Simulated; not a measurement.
Reactions of `C[CH](C)[In]([CH](C)C)[CH](C)C`.

Gas-phase electronic energies from the program, PBE0-D4/def2-TZVP geometries. CBS: MP2 limit from def2 TZ/QZ plus the TZ coupled-cluster correction, frozen cores. This one scheme is used for every species, atoms too. DFT in def2-TZVPP. Open shells (•) are unrestricted, without spin–orbit coupling. Spin–orbit coupling would lower the free atoms: a little for C; strongly for In. Elements past krypton have def2 core potentials. For Ge, In, Sn outer-core shells are correlated without core-valence functions, so the limit isn't a true one: a few kJ/mol of doubt a bond, and 10 to 20 or more in all where bonds break to atoms. Scalar relativity is left out up to krypton. Each species was taken in one conformer, which may not be the lowest.

| reaction | CCSD(T)/CBS(def2) (kJ/mol) |
| --- | --- |
| `C[CH](C)[In]([CH](C)C)[CH](C)C` + `[OH][GeH2][F]` → `CC(C)[O][GeH2][F]` + `C[CH](C)[InH][CH](C)C` | 32 |
| `C[CH](C)[In]([CH](C)C)[CH](C)C` + `[CH3][Al]([OH])[F]` → `CC(C)[O][Al]([CH3])[F]` + `C[CH](C)[InH][CH](C)C` | ? |
| `C[CH](C)[In]([CH](C)C)[CH](C)C` + `[OH][Sn][Cl]` → `CC(C)[O][Sn][Cl]` + `C[CH](C)[InH][CH](C)C` | 26 |
| `C[CH](C)[In]([CH](C)C)[CH](C)C` + H₂ → `C[CH](C)[InH][CH](C)C` + `CCC` | -52 |
| `C[CH](C)[In]([CH](C)C)[CH](C)C` + `CNC` → `C[CH](C)[In]([CH](C)C)[N](C)C` + `CCC` | ? |
| `C[CH](C)[In]([CH](C)C)[CH](C)C` → 9 C• + 21 H• + In• | 11842 |
| `C[CH](C)[In]([CH](C)C)[CH](C)C` → `C[CH](C)[InH][CH](C)C` + `C=CC` | 103 |
| `C[CH](C)[In]([CH](C)C)[CH](C)C` + `C[O][In]([OH])[OH]` → `C[O][In]([OH])[O]C(C)C` + `C[CH](C)[InH][CH](C)C` | 30 |

Task: Fill in the missing values. (Estimate.)

Result: The calculation gave: `C[CH](C)[In]([CH](C)C)[CH](C)C` + `[CH3][Al]([OH])[F]` → `CC(C)[O][Al]([CH3])[F]` + `C[CH](C)[InH][CH](C)C`: +40.5 kJ/mol; `C[CH](C)[In]([CH](C)C)[CH](C)C` + `CNC` → `C[CH](C)[In]([CH](C)C)[N](C)C` + `CCC`: -65.8 kJ/mol.

Largest T1 diagnostic: 0.017, for `C[O][In]([OH])[OH]`.

Wall times of runs on species here (2 to 31 atoms): PBE0-D4/def2-TZVPP single point (15 runs), 0.05 to 31 s each on 2 to 11 threads, plus one NVIDIA H100 GPU for 6 of the runs; PBE0-D4/def2-TZVP vibrational analysis (8 runs), 0.15 s to 1.8 min each on 2 to 4 threads, plus one NVIDIA H100 GPU for one of the runs. They ran on AMD EPYC 7R13 or Arm Neoverse V2 (where recorded). Some hosts and some GPUs were shared, so the times are rough. The program was a development build.
